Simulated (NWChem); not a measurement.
System meant: AlH2OCl3; SMILES of its parts O.[Cl][Al]([Cl])[Cl]

NWChem input:

```
start job
memory heap 200 mb stack 900 mb global 1100 mb
geometry units angstroms noautoz
  Al    -0.081871    -0.127244    -0.021842
  Cl    -1.277959    -1.719823     0.673836
  Cl     2.039255    -0.367127     0.052394
  Cl    -0.836143     1.858601     0.202333
  O     -0.194467    -0.139392    -2.001004
  H     -0.517085     0.751806    -2.262963
  H      0.730021    -0.212241    -2.328043
end
basis spherical
  Al library def2-svp
  Cl library def2-svp
  O library def2-svp
  H library def2-svp
end
dft
  xc xpbe96 cpbe96
  iterations 4
  mulliken
end
task dft energy
```

End of the output:

```
    Atom       Charge   Shell Charges
 -----------   ------   -------------------------------------------------------
    1 Al  13    13.10   2.00  1.93  0.59  0.23  5.81  1.00  0.89  0.65
    2 Cl  17    17.05   2.00  1.96  1.05  0.78  5.82  2.26  3.18  0.01
    3 Cl  17    17.08   2.00  1.96  1.05  0.79  5.82  2.26  3.20  0.01
    4 Cl  17    17.08   2.00  1.96  1.05  0.79  5.82  2.26  3.20  0.01
    5 O    8     7.93   1.97  0.85  0.55  2.69  1.85  0.02
    6 H    1     0.88   0.53  0.18  0.17
    7 H    1     0.88   0.53  0.18  0.17

 center of mass
 --------------
 x =  -0.00060390 y =  -0.02638629 z =   0.06585174

 moments of inertia (a.u.)
 ------------------
        1130.038505121628           0.000000000000           0.000000000000
           0.000000000000        1125.777617109351          -0.000000000000
           0.000000000000          -0.000000000000        1667.104289149924

     Multipole analysis of the density
     ---------------------------------

     L   x y z        total         alpha         beta         nuclear
     -   - - -        -----         -----         ----         -------
     0   0 0 0     -0.000000    -37.000000    -37.000000     74.000000

     1   1 0 0      0.019362      0.009681      0.009681      0.000000
     1   0 1 0      0.850877      0.425438      0.425438      0.000000
     1   0 0 1     -1.647028     -0.823514     -0.823514     -0.000000

     2   2 0 0    -44.185207   -225.322750   -225.322750    406.460294
     2   1 1 0      0.010393     -0.005591     -0.005591      0.021574
     2   1 0 1     -0.099721      0.036220      0.036220     -0.172161
     2   0 2 0    -43.780494   -226.615934   -226.615934    409.451374
     2   0 1 1     -4.388434      1.573294      1.573294     -7.535022
     2   0 0 2    -35.374647    -98.630522    -98.630522    161.886396

 ------------------------------------------------------------------------
 dft energy failed                                                                                  0
 ------------------------------------------------------------------------
 ------------------------------------------------------------------------
  current input line :
    23: task dft energy
 ------------------------------------------------------------------------
 ------------------------------------------------------------------------
 This type of error is most commonly associated with calculations not reaching convergence criteria
 ------------------------------------------------------------------------
 For more information see the NWChem manual at https://nwchemgit.github.io

0:dft energy failed:Received an Error in Communication
```

Find the fault in this run and fix the input.

The run did not converge; its last values are not results. Cause: the SCF was allowed too few iterations. This input runs:
```
start job
memory heap 200 mb stack 900 mb global 1100 mb
geometry units angstroms noautoz
  Al    -0.081871    -0.127244    -0.021842
  Cl    -1.277959    -1.719823     0.673836
  Cl     2.039255    -0.367127     0.052394
  Cl    -0.836143     1.858601     0.202333
  O     -0.194467    -0.139392    -2.001004
  H     -0.517085     0.751806    -2.262963
  H      0.730021    -0.212241    -2.328043
end
basis spherical
  * library def2-svp
end
dft
  xc xpbe96 cpbe96
  iterations 150
  mulliken
end
task dft energy
```
It converges to -1698.35133 Ha (PBE/def2-SVP).
